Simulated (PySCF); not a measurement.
## Substituent effects on chemical shifts

Parent skeleton `[CH3:1][C:2](=[O:3])[SiH:4]([NH2:5])[SiH3:6]`; one hydrogen on atom 1 is replaced by X. Hydrogens on one atom are averaged.

- shieldings: GIAO PBE0/pcSseg-1
- geometry from GFN2-xTB
- program: PySCF 2.14.0 with density-fitted response routines
- averaged over atoms made equivalent by symmetry, fast rotation or ring inversion, no solvent, one conformer, non-relativistic Hamiltonian

Shifts are taken against calculated references (same method and geometry level): $^{13}$C, $^{29}$Si, $^{1}$H vs TMS; $^{17}$O against H2O; NH3 for $^{15}$N.

(1) Order these by the shift of Si6, most shielded first.
A. X = iPr
B. X = OC2H5
C. X = CHO
D. X = CH=NMe

(2) Order these by the shift of H(C1), most shielded first.
A. X = CHO
B. X = propynyl
C. X = OC2H5
D. X = OSiH3
E. X = iPr
F. X = CH=NMe

Answers

(1) A (-121.3 ppm), C (-118.5 ppm), B (-113.6 ppm), D (-111.7 ppm).

(2) E (2.34 ppm), B (3.33 ppm), C (3.90 ppm), F (4.04 ppm), D (4.19 ppm), A (4.76 ppm).

Unscaled 17O shifts of doubly bonded oxygen tend to come out too high, by tens of ppm or more. Experimental scales use liquid or dissolved standards, which lie at an offset from isolated H2O (liquid H2O: subtract about 36 ppm) and NH3 (liquid NH3: subtract about 20 ppm). Unscaled 15N shifts of sp2 nitrogen come out 20 to 40 ppm too high even then.

Time and hardware: 6 timed runs behind this (PBE0/pcSseg-1 NMR shielding; inputs of 17 to 24 atoms) needed 66 to 98 s of wall time each (median 68 s), on one thread of Arm Neoverse N1 or Arm Neoverse V1. The hosts were shared with other jobs, which can slow a run.
